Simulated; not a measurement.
## Nudged elastic band run: F₅H₄SiTa

The input (input.yaml):

```yaml
crystal:
  periodic: [false, false, false]
  atoms:
    - { symbol: Ta, position_ang: [0.032168, 0.274416, 0.05796] }
    - { symbol: F, position_ang: [1.766943, 0.936187, -0.188853] }
    - { symbol: F, position_ang: [0.23082, 0.67446, 1.882138] }
    - { symbol: F, position_ang: [0.277164, -0.719085, -1.516071] }
    - { symbol: F, position_ang: [-1.052052, 1.65247, -0.522842] }
    - { symbol: F, position_ang: [-1.176628, -1.067525, 0.593541] }
    - { symbol: Si, position_ang: [1.274817, -2.681841, 1.401518] }
    - { symbol: H, position_ang: [0.539824, -3.579941, 0.476462] }
    - { symbol: H, position_ang: [2.676496, -3.132287, 1.616788] }
    - { symbol: H, position_ang: [0.560488, -2.465641, 2.684048] }
    - { symbol: H, position_ang: [1.421361, -1.338413, 0.718012] }
basis:
  gaussian: { orbitals: def2-SVP }
hamiltonian:
  xc: pbe0
  dispersion: d4
neb:
  order_check: false
  images: 9
  f_tol: 0.05
  max_iterations: 58
  final_atoms:
    - { symbol: Ta, position_ang: [-0.32924854, -0.20847509, 0.26939054] }
    - { symbol: F, position_ang: [1.97015484, 0.10573581, 0.17105007] }
    - { symbol: F, position_ang: [-0.15005122, 0.40598323, 2.03785228] }
    - { symbol: F, position_ang: [-0.08003172, -1.11493512, -1.36000739] }
    - { symbol: F, position_ang: [0.01739071, 1.47704259, -0.47729412] }
    - { symbol: F, position_ang: [-2.11277808, -0.66461175, 0.43680757] }
    - { symbol: Si, position_ang: [0.93795257, -2.38611668, 1.26433603] }
    - { symbol: H, position_ang: [0.7506612, -3.65259433, 0.49446368] }
    - { symbol: H, position_ang: [2.43292474, -2.08067419, 1.11556836] }
    - { symbol: H, position_ang: [0.76401381, -2.6279699, 2.72811567] }
    - { symbol: H, position_ang: [2.35041269, -0.70058459, 0.52241831] }
  initial_path:
    images:
      - { positions_ang: [[0.032168, 0.274416, 0.05796], [1.766943, 0.936187, -0.188853], [0.23082, 0.67446, 1.882138], [0.277164, -0.719085, -1.516071], [-1.052052, 1.65247, -0.522842], [-1.176628, -1.067525, 0.593541], [1.274817, -2.681841, 1.401518], [0.539824, -3.579941, 0.476462], [2.676496, -3.132287, 1.616788], [0.560488, -2.465641, 2.684048], [1.421361, -1.338413, 0.718012]] }
      - { positions_ang: [[0.02201798, 0.2147863, 0.04240357], [1.86557307, 0.7576007, -0.14717039], [0.1741701, 0.53820793, 1.88767175], [0.22478427, -0.58340094, -1.60274701], [-1.04801473, 1.64568184, -0.42867493], [-1.12813785, -1.1985598, 0.47063793], [1.20474911, -2.60160802, 1.41365485], [0.46119763, -3.55627888, 0.60102015], [2.607704, -3.00832978, 1.52416453], [0.60366912, -2.37683561, 2.72551985], [1.56368831, -1.27846372, 0.71622071]] }
      - { positions_ang: [[0.01186797, 0.15515659, 0.02684714], [1.96420314, 0.5790144, -0.10548778], [0.1175202, 0.40195587, 1.89320549], [0.17240454, -0.44771689, -1.68942302], [-1.04397746, 1.63889368, -0.33450786], [-1.0796477, -1.3295946, 0.34773486], [1.13468122, -2.52137505, 1.42579171], [0.38257126, -3.53261677, 0.7255783], [2.53891199, -2.88437256, 1.43154105], [0.64685023, -2.28803023, 2.7669917], [1.70601562, -1.21851444, 0.71442942]] }
      - { positions_ang: [[0.00171795, 0.09552689, 0.0112907], [2.0628332, 0.4004281, -0.06380517], [0.0608703, 0.2657038, 1.89873924], [0.12002481, -0.31203283, -1.77609903], [-1.03994019, 1.63210551, -0.24034079], [-1.03115756, -1.4606294, 0.22483179], [1.06461333, -2.44114207, 1.43792856], [0.30394489, -3.50895465, 0.85013644], [2.47011999, -2.76041534, 1.33891758], [0.69003135, -2.19922484, 2.80846356], [1.84834293, -1.15856517, 0.71263813]] }
      - { positions_ang: [[-0.00843206, 0.03589718, -0.00426573], [2.16146327, 0.22184179, -0.02212256], [0.0042204, 0.12945174, 1.90427298], [0.06764508, -0.17634877, -1.86277504], [-1.03590292, 1.62531735, -0.14617373], [-0.98266741, -1.5916642, 0.10192871], [0.99454544, -2.36090909, 1.45006541], [0.22531852, -3.48529253, 0.97469459], [2.40132798, -2.63645812, 1.24629411], [0.73321246, -2.11041945, 2.84993541], [1.99067024, -1.09861589, 0.71084684]] }
      - { positions_ang: [[-0.01858208, -0.02373252, -0.01982216], [2.26009334, 0.04325549, 0.01956005], [-0.0524295, -0.00680033, 1.90980673], [0.01526535, -0.04066472, -1.94945105], [-1.03186565, 1.61852919, -0.05200666], [-0.93417726, -1.722699, -0.02097436], [0.92447755, -2.28067612, 1.46220226], [0.14669215, -3.46163042, 1.09925274], [2.33253598, -2.5125009, 1.15367064], [0.77639358, -2.02161407, 2.89140726], [2.13299755, -1.03866661, 0.70905555]] }
      - { positions_ang: [[-0.08071537, -0.06068104, 0.03802038], [2.20210564, 0.05575156, 0.04985805], [-0.07195385, 0.07575638, 1.93541584], [-0.00379406, -0.2555188, -1.83156232], [-0.82201437, 1.59023187, -0.13706415], [-1.16989742, -1.51108155, 0.07058203], [0.92717255, -2.30176423, 1.42262902], [0.26748596, -3.4998232, 0.97829493], [2.35261373, -2.42613556, 1.14605018], [0.77391762, -2.14288523, 2.85874894], [2.17648058, -0.97105021, 0.6717281]] }
      - { positions_ang: [[-0.14284866, -0.09762955, 0.09586292], [2.14411794, 0.06824762, 0.08015606], [-0.09147819, 0.1583131, 1.96102495], [-0.02285348, -0.47037288, -1.71367359], [-0.6121631, 1.56193455, -0.22212164], [-1.40561759, -1.2994641, 0.16213841], [0.92986755, -2.32285234, 1.38305577], [0.38827977, -3.53801598, 0.85733711], [2.37269148, -2.33977021, 1.13842973], [0.77144167, -2.2641564, 2.82609063], [2.21996361, -0.9034338, 0.63440065]] }
      - { positions_ang: [[-0.20498196, -0.13457806, 0.15370546], [2.08613024, 0.08074368, 0.11045406], [-0.11100253, 0.24086981, 1.98663406], [-0.04191289, -0.68522696, -1.59578486], [-0.40231183, 1.53363723, -0.30717914], [-1.64133775, -1.08784665, 0.2536948], [0.93256256, -2.34394045, 1.34348253], [0.50907358, -3.57620876, 0.7363793], [2.39276924, -2.25340487, 1.13080927], [0.76896571, -2.38542756, 2.79343231], [2.26344664, -0.8358174, 0.5970732]] }
      - { positions_ang: [[-0.26711525, -0.17152658, 0.211548], [2.02814254, 0.09323975, 0.14075207], [-0.13052688, 0.32342652, 2.01224317], [-0.0609723, -0.90008104, -1.47789613], [-0.19246056, 1.50533991, -0.39223663], [-1.87705792, -0.8762292, 0.34525119], [0.93525756, -2.36502857, 1.30390928], [0.62986739, -3.61440155, 0.61542149], [2.41284699, -2.16703953, 1.12318882], [0.76648976, -2.50669873, 2.76077399], [2.30692967, -0.76820099, 0.55974576]] }
      - { positions_ang: [[-0.32924854, -0.20847509, 0.26939054], [1.97015484, 0.10573581, 0.17105007], [-0.15005122, 0.40598323, 2.03785228], [-0.08003172, -1.11493512, -1.36000739], [0.01739071, 1.47704259, -0.47729412], [-2.11277808, -0.66461175, 0.43680757], [0.93795257, -2.38611668, 1.26433603], [0.7506612, -3.65259433, 0.49446368], [2.43292474, -2.08067419, 1.11556836], [0.76401381, -2.6279699, 2.72811567], [2.35041269, -0.70058459, 0.52241831]] }
```

Launched with:

```bash
$ dft run input.yaml --threads 4 --pin off --max-ram 5120MiB --backend cpu --events-out ev --progress --plain --runs-dir out
```

Output, in part (warnings, iteration lines, the closing report on the highest movable image, with atoms numbered from 0):

```
NEB end point (image 0): max|allowed force component| = 1.745e-2 eV/Å (the criterion of neb.relax_end_points is 1.000e-2)
NEB end point (image 10): max|allowed force component| = 8.719e-3 eV/Å (the criterion of neb.relax_end_points is 1.000e-2)
NEB iter   1: max|band force component| = 6.299e0 eV/Å  barrier→ = 4.9829 eV  barrier← = 3.3998 eV  Δτ_max = 0.2000 Å  (339 SCF iters)
NEB iter   2: max|band force component| = 1.606e0 eV/Å  barrier→ = 3.1307 eV  barrier← = 1.5475 eV  Δτ_max = 0.2000 Å  (326 SCF iters)
NEB iter   3: max|band force component| = 1.833e0 eV/Å  barrier→ = 2.5330 eV  barrier← = 0.9499 eV  Δτ_max = 0.1027 Å  (319 SCF iters)
NEB iter   4: max|band force component| = 1.728e0 eV/Å  barrier→ = 2.3839 eV  barrier← = 0.8007 eV  Δτ_max = 0.1053 Å  (294 SCF iters)
NEB iter   5: max|band force component| = 2.011e0 eV/Å  barrier→ = 2.2373 eV  barrier← = 0.6541 eV  Δτ_max = 0.1035 Å  (297 SCF iters)
NEB iter   6: max|band force component| = 1.675e0 eV/Å  barrier→ = 2.1023 eV  barrier← = 0.5191 eV  Δτ_max = 0.1009 Å  (288 SCF iters)
NEB iter   7: max|band force component| = 1.531e0 eV/Å  barrier→ = 2.1181 eV  barrier← = 0.5350 eV  Δτ_max = 0.1007 Å  (286 SCF iters)
NEB iter   8: max|band force component| = 8.844e-1 eV/Å  barrier→ = 2.1429 eV  barrier← = 0.5597 eV  Δτ_max = 0.2000 Å  (281 SCF iters)
NEB iter   9: max|band force component| = 1.222e0 eV/Å  barrier→ = 2.1453 eV  barrier← = 0.5622 eV  Δτ_max = 0.1984 Å  (296 SCF iters)
NEB iter  10: max|band force component| = 1.352e0 eV/Å  barrier→ = 2.1461 eV  barrier← = 0.5630 eV  Δτ_max = 0.2000 Å  (290 SCF iters)
NEB iter  11: max|band force component| = 7.320e-1 eV/Å  barrier→ = 2.0076 eV  barrier← = 0.4244 eV  Δτ_max = 0.2000 Å  (312 SCF iters)
NEB iter  12: max|band force component| = 2.020e0 eV/Å  barrier→ = 2.1685 eV  barrier← = 0.5853 eV  Δτ_max = 0.1018 Å  (299 SCF iters)
NEB iter  13: max|band force component| = 4.217e-1 eV/Å  barrier→ = 2.0406 eV  barrier← = 0.4574 eV  CI = image 6  Δτ_max = 0.1842 Å  (286 SCF iters)
NEB iter  14: max|band force component| = 1.204e-1 eV/Å  barrier→ = 2.0700 eV  barrier← = 0.4869 eV  CI = image 6  Δτ_max = 0.0666 Å  (285 SCF iters)
NEB iter  15: max|band force component| = 7.749e-2 eV/Å  barrier→ = 2.0608 eV  barrier← = 0.4777 eV  CI = image 6  Δτ_max = 0.0227 Å  (285 SCF iters)
NEB iter  16: max|band force component| = 5.935e-2 eV/Å  barrier→ = 2.0587 eV  barrier← = 0.4755 eV  CI = image 6  Δτ_max = 0.0267 Å  (288 SCF iters)
NEB iter  17: max|band force component| = 3.141e-2 eV/Å  barrier→ = 2.0578 eV  barrier← = 0.4746 eV  CI = image 6  Δτ_max = 0.0000 Å  (548 SCF iters)
Total energy: -23055.87008919 eV, -847.2875979478 hartree
Atom 0 at    -0.187956    -0.150198     0.197315 Å, force     0.015654     0.004876     0.014563 eV/Å
Atom 1 at     1.885588     0.349341     0.249965 Å, force    -0.007795     0.021505    -0.018941 eV/Å
Atom 2 at    -0.246745     0.348672     2.003799 Å, force     0.003013    -0.005406    -0.001607 eV/Å
Atom 3 at     0.199074    -1.065580    -1.393430 Å, force     0.006113    -0.006882    -0.009689 eV/Å
Atom 4 at    -0.296082     1.560101    -0.525249 Å, force     0.007772    -0.006004     0.004929 eV/Å
Atom 5 at    -1.867365    -0.927418     0.307301 Å, force    -0.015327    -0.002108    -0.009811 eV/Å
Atom 6 at     1.232917    -2.386475     1.298160 Å, force    -0.006425    -0.000556    -0.003182 eV/Å
Atom 7 at     0.553737    -3.425164     0.468497 Å, force    -0.005469     0.000375    -0.000371 eV/Å
Atom 8 at     2.713562    -2.599641     1.222542 Å, force     0.003451    -0.004394    -0.007427 eV/Å
Atom 9 at     0.785884    -2.458620     2.717675 Å, force     0.008116     0.003190     0.009486 eV/Å
Atom 10 at     1.778787    -0.692217     0.656126 Å, force    -0.009102    -0.004596     0.022050 eV/Å
Dipole moment:     0.091343    -0.218713     0.095817 e Å
```

It converged. A vibrational analysis at the climbing image gives 2 clearly imaginary modes (796i, 96i cm⁻¹): a point of higher order. A lower path may pass nearby, or the ends, which weren't checked, may share the extra mode. The orbitals stay closed-shell, which can raise the energy where a bond breaks towards radicals; this wasn't checked here.

Final band (atoms are numbered from 1 in the order of the input):

```csv
image,path coordinate (Å),energy (eV),Ta1–H11 (Å),Si7–H11 (Å),Ta1–Si7 (Å)
0,0.00,0.00,2.23,1.51,3.48
1,0.42,0.01,2.21,1.51,3.52
2,0.84,0.05,2.17,1.50,3.51
3,1.25,0.17,2.11,1.50,3.38
4,1.67,0.50,2.05,1.51,3.18
5,2.09,1.33,2.03,1.62,2.98
6,2.51,2.06,2.09,1.89,2.87
7,2.85,1.91,2.31,2.11,2.80
8,3.19,1.72,2.55,2.27,2.74
9,3.53,1.60,2.72,2.34,2.70
10,3.87,1.58,2.74,2.32,2.71
```

Run time: 7.1 min on 4 threads of Arm Neoverse V2, with other jobs on the host, peak memory 0.44 GiB.
